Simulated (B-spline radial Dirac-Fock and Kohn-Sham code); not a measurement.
# How the binding energies of Pu add up

System: neutral plutonium, [Rn] 5f6 7s1 7p1 (not the ground configuration); nuclear rms radius 5.8948 fm (A = 244).

The run's input, task.json:

```json
{"items": [{
  "Z": 94,
  "q": 0,
  "cfg": [[1, 0, 2], [2, 0, 2], [2, 1, 6], [3, 0, 2], [3, 1, 6], [3, 2, 10], [4, 0, 2], [4, 1, 6], [4, 2, 10], [4, 3, 14], [5, 0, 2], [5, 1, 6], [5, 2, 10], [5, 3, 6], [6, 0, 2], [6, 1, 6], [7, 0, 1], [7, 1, 1]],
  "A": 244,
  "rrms": 5.8948,
  "do": ["binding"]
}]}
```

Command: `python xray_run.py task.json out`

Model: relaxed Dirac-Fock hole states (ΔSCF) with Breit and QED corrections and a finite nucleus. Program: an atomic code on a B-spline grid. Electron correlation is not included. Energies are counted from the vacuum level. Subshells whose hole state is unreliable or did not converge are left out.

All terms are in eV, carry their sign (relaxation lowers the binding energy) and add up to the binding energy; ⟨r⟩ is the mean radius of the orbital in the initial state.

| subshell | −ε (Koopmans) | relaxation | Gaunt | retardation | QED | binding energy | ⟨r⟩ (bohr) |
| --- | --- | --- | --- | --- | --- | --- | --- |
| 1s | 122688.7 | -109.23 | -572.92 | 55.54 | -276.68 | 121785.4 | 0.013 |
| 2s | 23295.3 | -66.58 | -70.38 | 5.51 | -46.41 | 23117.4 | 0.055 |
| 2p1/2 | 22454.7 | -72.54 | -118.55 | 11.14 | -4.10 | 22270.6 | 0.044 |
| 2p3/2 | 18188.8 | -66.06 | -74.29 | 17.90 | -6.16 | 18060.2 | 0.055 |
| 3s | 6007.8 | -39.15 | -14.03 | 1.10 | -10.91 | 5944.8 | 0.142 |
| 3p1/2 | 5625.6 | -40.80 | -23.62 | 1.80 | -1.29 | 5561.7 | 0.134 |
| 3p3/2 | 4627.3 | -37.21 | -14.30 | 3.64 | -1.67 | 4577.7 | 0.152 |
| 3d3/2 | 4027.7 | -41.00 | -10.53 | 1.04 | 0.75 | 3978.0 | 0.131 |
| 3d5/2 | 3829.1 | -39.83 | -7.39 | 1.13 | 0.26 | 3783.3 | 0.137 |
| 4s | 1596.3 | -19.81 | -3.24 | 0.26 | -2.91 | 1570.6 | 0.309 |
| 4p1/2 | 1421.6 | -19.99 | -5.56 | 0.40 | -0.28 | 1396.2 | 0.307 |
| 4p3/2 | 1155.2 | -18.08 | -3.02 | 0.88 | -0.39 | 1134.6 | 0.343 |
| 4d3/2 | 876.9 | -18.41 | -1.74 | 0.14 | 0.22 | 857.1 | 0.339 |
| 4d5/2 | 827.9 | -17.86 | -0.98 | 0.17 | 0.10 | 809.3 | 0.350 |
| 4f5/2 | 460.9 | -18.77 | 0.07 | -0.10 | 0.21 | 442.3 | 0.337 |
| 4f7/2 | 448.0 | -18.46 | 0.41 | -0.09 | 0.16 | 430.1 | 0.343 |
| 5s | 372.1 | -9.45 | -0.71 | 0.05 | -0.72 | 361.3 | 0.644 |
| 5p1/2 | 300.8 | -9.09 | -1.19 | 0.07 | -0.04 | 290.6 | 0.669 |
| 5p3/2 | 236.6 | -8.02 | -0.57 | 0.19 | -0.07 | 228.1 | 0.745 |
| 5d3/2 | 129.0 | -7.08 | -0.19 | 0.01 | 0.06 | 121.8 | 0.832 |
| 5d5/2 | 119.2 | -6.75 | -0.05 | 0.02 | 0.04 | 112.4 | 0.860 |
| 5f | 9.00 | -3.65 | 0.11 | -0.02 | 0.03 | 5.48 | 1.399 |
| 6p1/2 | 37.96 | -2.58 | -0.18 | 0.01 | 0.00 | 35.20 | 1.603 |
| 6p3/2 | 27.02 | -2.02 | -0.07 | 0.03 | 0.00 | 24.95 | 1.851 |
| 7s | 6.62 | -0.29 | -0.01 | 0.00 | -0.01 | 6.31 | 4.250 |
| 7p | 3.05 | -0.05 | 0.00 | 0.00 | 0.00 | 3.00 | 6.679 |

For the deepest level, K (1s), the Breit terms make up -0.425 % of the binding energy, QED -0.227 % and orbital relaxation -0.090 %.

Spin-orbit splittings: 2p 4210.4 eV, 3p 983.9 eV, 3d 194.7 eV, 4p 261.6 eV, 4d 47.78 eV, 4f 12.24 eV, 5p 62.47 eV, 5d 9.38 eV.

Values without a named source are computed, but for edge energies of neutral atoms, which are taken from tables.
